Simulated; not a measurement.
Al(CO)F3 (AlCOF3), relaxed as a singlet with RKS r2SCAN-D4/def2-SVP, starting from the GFN2-xTB geometry. Force threshold 0.02 eV/Å.

Start:

Cartesian coordinates in Å:
```
Al -0.0729 0.3376 -0.7017
C -0.1191 -0.6710 1.1604
O 0.2471 -1.0175 2.1469
F -0.9740 1.6526 -0.3192
F -0.6425 -0.7771 -1.7557
F 1.5614 0.4754 -0.5307
```

Question: Estimate the energy that the relaxation releases and the steps that it takes.

Answer: 2.1 kcal/mol, in 9 steps; 11 s on 4 threads of Intel Xeon on a shared host. The force fell under the threshold at step 7, but the optimiser went on. No frequencies were taken in this run, so the end may be a saddle point.

Question: Does the start keep its bonding?

Answer: By distances, no bond broke or formed. The bond that changes most is Al1–C2, from 2.12 to 2.17 Å (atoms count from 1).

Question: Predict the relaxed structure.

Answer: 
Cartesian coordinates in Å:
```
Al 0.005 0.382 -0.719
C -0.011 -0.635 1.194
O -0.015 -1.163 2.187
F -0.976 1.644 -0.276
F -0.647 -0.861 -1.602
F 1.644 0.632 -0.784
```
Bond lengths: 3 × Al–F 1.66 Å; 1 × Al–C 2.17 Å; 1 × C–O 1.12 Å.
